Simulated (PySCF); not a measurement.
PySCF input for C5H9N, SMILES C=C=CCNC, PBE0/def2-TZVP. Coordinates come from a PBE0-D3(BJ)/def2-SVP optimisation. The values are those of a single conformer.

```python
import numpy as np
from pyscf import gto, scf, dft, lo
from pyscf.data import radii
from pyscf.prop.polarizability import rks as pol

mol = gto.M(
    atom='''
    C     3.05532588    0.63892545    0.27331941
    C     1.92209658   -0.01366080    0.23581905
    C     0.78582600   -0.66431291    0.18989827
    C    -0.43891468   -0.19754713   -0.54402153
    N    -1.58304434   -0.17426282    0.33654875
    C    -2.81333189    0.20544993   -0.30953860
    H     3.26403191    1.37232250    1.05976823
    H     3.83384906    0.47085340   -0.47873115
    H     0.69050164   -1.61528327    0.73010813
    H    -0.22699527    0.77612934   -1.03853368
    H    -0.65653987   -0.91316405   -1.35944078
    H    -1.38995386    0.43675214    1.12667256
    H    -2.78145066    1.18947375   -0.82800302
    H    -3.08711897   -0.54833950   -1.06658927
    H    -3.63102490    0.23796826    0.42604795
    ''',
    basis='def2-TZVP',
    charge=0,
    spin=0,
    max_memory=1600,
    verbose=4,
)
mf = dft.RKS(mol, xc='pbe0').density_fit(auxbasis='def2-universal-jkfit')
mf.grids.level = 3
mf.conv_tol = 1e-10
mf.max_cycle = 100
mf.kernel()
mf.analyze()

# [left out here: the lines that compute and print the populations, bond orders, multipoles and polarizability]
```

Program output:

```
PySCF version 2.14.0

[INPUT] verbose = 4
[INPUT] num. atoms = 15
[INPUT] num. electrons = 46
[INPUT] charge = 0
[INPUT] spin (= nelec alpha-beta = 2S) = 0
[INPUT] symmetry False subgroup None
[INPUT] Mole.unit = angstrom
[INPUT] Symbol           X                Y                Z      unit          X                Y                Z       unit  Magmom
[INPUT]  1 C      3.055325880000   0.638925450000   0.273319410000 AA    5.773729134496   1.207394114514   0.516498829428 Bohr   0.0
[INPUT]  2 C      1.922096580000  -0.013660800000   0.235819050000 AA    3.632236121163  -0.025815170642   0.445633419455 Bohr   0.0
[INPUT]  3 C      0.785826000000  -0.664312910000   0.189898270000 AA    1.484995921562  -1.255369460913   0.358855721829 Bohr   0.0
[INPUT]  4 C     -0.438914680000  -0.197547130000  -0.544021530000 AA   -0.829428537251  -0.373309972394  -1.028051697567 Bohr   0.0
[INPUT]  5 N     -1.583044340000  -0.174262820000   0.336548750000 AA   -2.991520245643  -0.329309003494   0.635984965065 Bohr   0.0
[INPUT]  6 C     -2.813331890000   0.205449930000  -0.309538600000 AA   -5.316426769605   0.388244100011  -0.584943178981 Bohr   0.0
[INPUT]  7 H      3.264031910000   1.372322500000   1.059768230000 AA    6.168126371741   2.593313679578   2.002671710215 Bohr   0.0
[INPUT]  8 H      3.833849060000   0.470853400000  -0.478731150000 AA    7.244924726321   0.889783970820  -0.904670760798 Bohr   0.0
[INPUT]  9 H      0.690501640000  -1.615283270000   0.730108130000 AA    1.304858988163  -3.052442993892   1.379704407018 Bohr   0.0
[INPUT] 10 H     -0.226995270000   0.776129340000  -1.038533680000 AA   -0.428958891872   1.466671889839  -1.962544226337 Bohr   0.0
[INPUT] 11 H     -0.656539870000  -0.913164050000  -1.359440780000 AA   -1.240680544158  -1.725629961299  -2.568970756765 Bohr   0.0
[INPUT] 12 H     -1.389953860000   0.436752140000   1.126672560000 AA   -2.626632121182   0.825341928918   2.129102570463 Bohr   0.0
[...]
pop of  0 C 2s            1.00591
pop of  0 C 3s            0.00405
pop of  0 C 4s            0.00109
pop of  0 C 5s            0.00012
pop of  0 C 2px           1.07916
pop of  0 C 2py           1.09081
pop of  0 C 2pz           1.10988
pop of  0 C 3px           0.00547
pop of  0 C 3py           0.00425
pop of  0 C 3pz           0.00355
pop of  0 C 4px           0.00132
pop of  0 C 4py           0.00072
pop of  0 C 4pz           0.00044
pop of  0 C 3dxy          0.00190
pop of  0 C 3dyz          0.00144
pop of  0 C 3dz^2         0.00089
pop of  0 C 3dxz          0.00097
pop of  0 C 3dx2-y2       0.00109
pop of  0 C 4dxy          0.00006
pop of  0 C 4dyz          0.00008
pop of  0 C 4dz^2         0.00001
pop of  0 C 4dxz          0.00018
pop of  0 C 4dx2-y2       0.00016
pop of  0 C 4f-3          0.00048
pop of  0 C 4f-2          0.00030
pop of  0 C 4f-1          0.00036
pop of  0 C 4f+0          0.00018
pop of  0 C 4f+1          0.00041
pop of  0 C 4f+2          0.00051
pop of  0 C 4f+3          0.00025
pop of  1 C 1s            1.99990
pop of  1 C 2s            0.96060
pop of  1 C 3s            0.00582
pop of  1 C 4s            0.00053
pop of  1 C 5s            0.00021
pop of  1 C 2px           1.05652
pop of  1 C 2py           0.97642
pop of  1 C 2pz           0.95452
pop of  1 C 3px           0.00443
pop of  1 C 3py           0.00404
pop of  1 C 3pz           0.00408
pop of  1 C 4px           0.00068
pop of  1 C 4py           0.00034
pop of  1 C 4pz           0.00025
pop of  1 C 3dxy          0.00182
pop of  1 C 3dyz          0.00023
pop of  1 C 3dz^2         0.00076
pop of  1 C 3dxz          0.00073
pop of  1 C 3dx2-y2       0.00122
pop of  1 C 4dxy          0.00014
pop of  1 C 4dyz          0.00008
pop of  1 C 4dz^2         0.00002
pop of  1 C 4dxz          0.00025
pop of  1 C 4dx2-y2       0.00023
pop of  1 C 4f-3          0.00190
pop of  1 C 4f-2          0.00024
pop of  1 C 4f-1          0.00031
pop of  1 C 4f+0          0.00019
pop of  1 C 4f+1          0.00086
pop of  1 C 4f+2          0.00010
pop of  1 C 4f+3          0.00044
pop of  2 C 1s            1.99990
pop of  2 C 2s            0.97732
pop of  2 C 3s            0.00366
pop of  2 C 4s            0.00100
pop of  2 C 5s            0.00015
pop of  2 C 2px           1.02333
pop of  2 C 2py           1.08378
pop of  2 C 2pz           1.05714
pop of  2 C 3px           0.00528
pop of  2 C 3py           0.00366
pop of  2 C 3pz           0.00421
pop of  2 C 4px           0.00134
pop of  2 C 4py           0.00098
pop of  2 C 4pz           0.00039
pop of  2 C 3dxy          0.00177
pop of  2 C 3dyz          0.00146
pop of  2 C 3dz^2         0.00087
pop of  2 C 3dxz          0.00127
pop of  2 C 3dx2-y2       0.00094
pop of  2 C 4dxy          0.00016
pop of  2 C 4dyz          0.00019
pop of  2 C 4dz^2         0.00011
pop of  2 C 4dxz          0.00020
pop of  2 C 4dx2-y2       0.00040
pop of  2 C 4f-3          0.00068
pop of  2 C 4f-2          0.00016
pop of  2 C 4f-1          0.00020
pop of  2 C 4f+0          0.00038
pop of  2 C 4f+1          0.00032
pop of  2 C 4f+2          0.00057
pop of  2 C 4f+3          0.00024
pop of  3 C 1s            1.99991
pop of  3 C 2s            1.00065
pop of  3 C 3s            0.00261
pop of  3 C 4s            0.00078
pop of  3 C 5s            0.00006
pop of  3 C 2px           0.93093
pop of  3 C 2py           1.11651
pop of  3 C 2pz           1.01904
pop of  3 C 3px           0.00376
pop of  3 C 3py           0.00395
pop of  3 C 3pz           0.00277
pop of  3 C 4px           0.00046
pop of  3 C 4py           0.00034
pop of  3 C 4pz           0.00050
pop of  3 C 3dxy          0.00209
pop of  3 C 3dyz          0.00244
pop of  3 C 3dz^2         0.00064
pop of  3 C 3dxz          0.00205
pop of  3 C 3dx2-y2       0.00136
pop of  3 C 4dxy          0.00015
pop of  3 C 4dyz          0.00028
pop of  3 C 4dz^2         0.00014
pop of  3 C 4dxz          0.00018
pop of  3 C 4dx2-y2       0.00036
pop of  3 C 4f-3          0.00017
pop of  3 C 4f-2          0.00032
pop of  3 C 4f-1          0.00018
pop of  3 C 4f+0          0.00003
pop of  3 C 4f+1          0.00008
pop of  3 C 4f+2          0.00110
pop of  3 C 4f+3          0.00012
pop of  4 N 1s            1.99993
pop of  4 N 2s            1.30815
pop of  4 N 3s            0.00527
pop of  4 N 4s            0.00066
pop of  4 N 5s            0.00004
pop of  4 N 2px           1.11148
pop of  4 N 2py           1.66326
pop of  4 N 2pz           1.23421
pop of  4 N 3px           0.00235
pop of  4 N 3py           0.01698
pop of  4 N 3pz           0.00584
pop of  4 N 4px           0.00013
pop of  4 N 4py           0.00080
pop of  4 N 4pz           0.00044
pop of  4 N 3dxy          0.00125
pop of  4 N 3dyz          0.00252
pop of  4 N 3dz^2         0.00052
pop of  4 N 3dxz          0.00152
pop of  4 N 3dx2-y2       0.00175
pop of  4 N 4dxy          0.00013
pop of  4 N 4dyz          0.00006
pop of  4 N 4dz^2         0.00021
pop of  4 N 4dxz          0.00008
pop of  4 N 4dx2-y2       0.00012
pop of  4 N 4f-3          0.00014
pop of  4 N 4f-2          0.00013
pop of  4 N 4f-1          0.00030
pop of  4 N 4f+0          0.00008
pop of  4 N 4f+1          0.00007
pop of  4 N 4f+2          0.00059
pop of  4 N 4f+3          0.00013
pop of  5 C 1s            1.99991
pop of  5 C 2s            1.02771
pop of  5 C 3s            0.00263
pop of  5 C 4s            0.00111
pop of  5 C 5s            0.00006
pop of  5 C 2px           0.97396
pop of  5 C 2py           1.11571
pop of  5 C 2pz           1.09555
pop of  5 C 3px           0.00351
pop of  5 C 3py           0.00369
pop of  5 C 3pz           0.00249
pop of  5 C 4px           0.00046
pop of  5 C 4py           0.00016
pop of  5 C 4pz           0.00031
pop of  5 C 3dxy          0.00188
pop of  5 C 3dyz          0.00194
pop of  5 C 3dz^2         0.00056
pop of  5 C 3dxz          0.00156
pop of  5 C 3dx2-y2       0.00213
pop of  5 C 4dxy          0.00012
pop of  5 C 4dyz          0.00015
pop of  5 C 4dz^2         0.00009
pop of  5 C 4dxz          0.00029
pop of  5 C 4dx2-y2       0.00011
pop of  5 C 4f-3          0.00016
pop of  5 C 4f-2          0.00020
pop of  5 C 4f-1          0.00009
pop of  5 C 4f+0          0.00003
pop of  5 C 4f+1          0.00015
pop of  5 C 4f+2          0.00137
pop of  5 C 4f+3          0.00006
pop of  6 H 1s            0.84799
pop of  6 H 2s            0.00556
pop of  6 H 3s            0.00258
pop of  6 H 2px           0.00012
pop of  6 H 2py           0.00048
pop of  6 H 2pz           0.00051
pop of  7 H 1s            0.84742
pop of  7 H 2s            0.00560
pop of  7 H 3s            0.00260
pop of  7 H 2px           0.00046
pop of  7 H 2py           0.00017
pop of  7 H 2pz           0.00047
pop of  8 H 1s            0.84916
pop of  8 H 2s            0.00622
pop of  8 H 3s            0.00274
pop of  8 H 2px           0.00016
pop of  8 H 2py           0.00063
pop of  8 H 2pz           0.00037
pop of  9 H 1s            0.90663
pop of  9 H 2s            0.00430
pop of  9 H 3s            0.00249
pop of  9 H 2px           0.00017
pop of  9 H 2py           0.00080
pop of  9 H 2pz           0.00022
pop of  10 H 1s           0.87685
pop of  10 H 2s           0.00401
pop of  10 H 3s           0.00241
pop of  10 H 2px          0.00018
pop of  10 H 2py          0.00038
pop of  10 H 2pz          0.00049
pop of  11 H 1s           0.77144
pop of  11 H 2s           0.00537
pop of  11 H 3s           0.00377
pop of  11 H 2px          0.00017
pop of  11 H 2py          0.00160
pop of  11 H 2pz          0.00110
pop of  12 H 1s           0.91198
pop of  12 H 2s           0.00403
pop of  12 H 3s           0.00235
pop of  12 H 2px          0.00017
pop of  12 H 2py          0.00072
pop of  12 H 2pz          0.00022
pop of  13 H 1s           0.87974
pop of  13 H 2s           0.00395
pop of  13 H 3s           0.00228
pop of  13 H 2px          0.00013
pop of  13 H 2py          0.00039
pop of  13 H 2pz          0.00039
pop of  14 H 1s           0.87340
pop of  14 H 2s           0.00437
pop of  14 H 3s           0.00226
pop of  14 H 2px          0.00047
pop of  14 H 2py          0.00005
pop of  14 H 2pz          0.00036
 [note: PySCF takes these on meta-Lowdin orbitals]
 ** Mulliken atomic charges  **
charge of    0C =     -0.31594
charge of    1C =      0.02213
charge of    2C =     -0.17208
charge of    3C =     -0.09397
charge of    4N =     -0.35911
charge of    5C =     -0.23816
charge of    6H =      0.14276
charge of    7H =      0.14328
charge of    8H =      0.14073
charge of    9H =      0.08538
charge of   10H =      0.11568
charge of   11H =      0.21655
charge of   12H =      0.08053
charge of   13H =      0.11312
charge of   14H =      0.11909
Dipole moment(X, Y, Z, Debye): -0.22182,  0.84942, -0.15158
Mulliken charges [-0.3139  0.0369 -0.2286 -0.0683 -0.3142 -0.2916  0.1468  0.1478  0.1332
  0.0946  0.1072  0.1965  0.0994  0.1225  0.1318] spin [0. 0. 0. 0. 0. 0. 0. 0. 0. 0. 0. 0. 0. 0. 0.]
lowdin charges [-0.22   -0.0917 -0.1785 -0.3082 -0.0392 -0.3679  0.1387  0.139   0.1599
  0.1254  0.141   0.17    0.0982  0.1164  0.117 ] spin [0. 0. 0. 0. 0. 0. 0. 0. 0. 0. 0. 0. 0. 0. 0.]
meta_lowdin charges [-0.3159  0.0221 -0.1721 -0.094  -0.3591 -0.2382  0.1428  0.1433  0.1407
  0.0854  0.1157  0.2166  0.0805  0.1131  0.1191] spin [0. 0. 0. 0. 0. 0. 0. 0. 0. 0. 0. 0. 0. 0. 0.]
IAO charges [-0.3749  0.0285 -0.2029 -0.1404 -0.4189 -0.3079  0.1714  0.172   0.1719
  0.1114  0.1446  0.2498  0.105   0.1417  0.1489] spin [0. 0. 0. 0. 0. 0. 0. 0. 0. 0. 0. 0. 0. 0. 0.]
bond order C1-C2: Mayer 1.959, Wiberg (Lowdin) 2.187
bond order C1-C3: Mayer 0.026, Wiberg (Lowdin) 0.325
bond order C2-C3: Mayer 1.910, Wiberg (Lowdin) 2.032
bond order C2-C4: Mayer 0.023, Wiberg (Lowdin) 0.237
bond order C3-C4: Mayer 0.983, Wiberg (Lowdin) 1.217
bond order C3-N5: Mayer -0.009, Wiberg (Lowdin) 0.144
bond order C4-N5: Mayer 1.018, Wiberg (Lowdin) 1.367
bond order C4-C6: Mayer 0.011, Wiberg (Lowdin) 0.191
bond order N5-C6: Mayer 1.014, Wiberg (Lowdin) 1.435
bond order C1-H7: Mayer 0.935, Wiberg (Lowdin) 0.870
bond order C2-H7: Mayer 0.001, Wiberg (Lowdin) 0.129
bond order C1-H8: Mayer 0.931, Wiberg (Lowdin) 0.869
bond order C2-H8: Mayer 0.003, Wiberg (Lowdin) 0.129
bond order C2-H9: Mayer -0.012, Wiberg (Lowdin) 0.126
bond order C3-H9: Mayer 0.945, Wiberg (Lowdin) 0.802
bond order C4-H10: Mayer 0.938, Wiberg (Lowdin) 0.852
bond order C4-H11: Mayer 0.940, Wiberg (Lowdin) 0.840
bond order N5-H12: Mayer 0.922, Wiberg (Lowdin) 0.882
bond order C6-H13: Mayer 0.961, Wiberg (Lowdin) 0.925
bond order C6-H14: Mayer 0.971, Wiberg (Lowdin) 0.920
bond order C6-H15: Mayer 0.971, Wiberg (Lowdin) 0.922
dipole / D [-0.2218  0.8494 -0.1516] traceless quadrupole (Buckingham) / D A [[ 2.5628  0.0121  0.1862]
 [ 0.0121 -1.7196  3.0017]
 [ 0.1862  3.0017 -0.8432]]
ESP charges [-0.6622  0.3144 -0.6156  0.3764 -0.5937 -0.2688  0.2453  0.2421  0.233
 -0.0077  0.0589  0.3515  0.0741  0.122   0.1303]
Isotropic polarizability 73.8512483515
Polarizability anisotropy 47.2664867577
```

The calculation finished and met its thresholds. Polarizabilities are in bohr³. The anisotropy that PySCF prints is formed from the diagonal elements alone (xx 105.20, yy 60.98, zz 55.38), so it depends on the molecule's orientation. The off-diagonal elements are not zero here (xy 13.75, xz 4.21, yz 0.26), and the true, rotation-invariant anisotropy is larger than the printed one.
